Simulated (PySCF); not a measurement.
Isomers of C7H10. Theory: PySCF 2.14.0, density-fitted response routines, TDDFT wB97X-D/def2-SVPD, vertical, gas phase, core orbitals frozen in the response. Geometries: PBE0-D3(BJ)/def2-SVP; one conformer of each isolated species. Triplets are in the Tamm–Dancoff approximation. 'Strongest' means the level of largest summed f among the lowest 10 singlets; it needn't be the same kind of state in each.

Question: Rank by computed lowest singlet excitation energy, lowest first.
A. `C1[C@@H]2C=C[C@H]1CC2`
B. `C(C(/C=C\C)=C)=C`
C. `C=C1C=C1CCC`
D. `CC1=CCC=CC1`
E. `C=C1CC/C1=C/C`

Answer: C (4.75 eV), E (5.18 eV), B (5.42 eV), D (6.07 eV), A (6.62 eV).

```csv
SMILES,S1 (eV),f (strongest),gap (eV),first f ≥ 0.01 (nm),α (au),S1 mainly
C=C1C=C1CCC,4.75,0.63,9.22,261,85.7,H→L (98%)
C=C1CC/C1=C/C,5.18,0.33,8.86,239,86.9,H→L (98%)
C=CC(=C)/C=C\C,5.42,0.29,9.11,229,89.6,H→L (78%)
CC1=CCC=CC1,6.07,0.66,10.51,180,80.8,H→L (98%)
C1=C[C@H]2CC[C@@H]1C2,6.62,0.13,10.80,187,74.6,H→L (96%)
```

H and L stand for HOMO and LUMO.

- `C=C1C=C1CCC`: Löwdin shares by element: HOMO carbon 88% or more; LUMO carbon 77% or more, hydrogen 8% or more.
- `C=C1CC/C1=C/C`: Löwdin shares by element: HOMO carbon 78% or more (atoms not listed hold the other 22%); LUMO carbon 70% or more (atoms not listed hold the other 30%).
- `C=CC(=C)/C=C\C`: Löwdin shares by element: HOMO carbon 73% or more (atoms not listed hold the other 27%); LUMO carbon 74% or more (atoms not listed hold the other 26%).
- `CC1=CCC=CC1`: Löwdin shares by element: HOMO carbon 60% or more (atoms not listed hold the other 40%); LUMO carbon 69% or more (atoms not listed hold the other 31%).
- `C1=C[C@H]2CC[C@@H]1C2`: Löwdin shares by element: HOMO carbon 76% or more (atoms not listed hold the other 24%); LUMO carbon 59% or more, hydrogen 11% or more (atoms not listed hold the other 29%).

Time and hardware: 5 timed runs behind this (TDDFT wB97X-D/def2-SVPD; inputs of 17 atoms) needed 64 s to 2.6 min of wall time each (median 79 s), on one thread (processor not recorded).
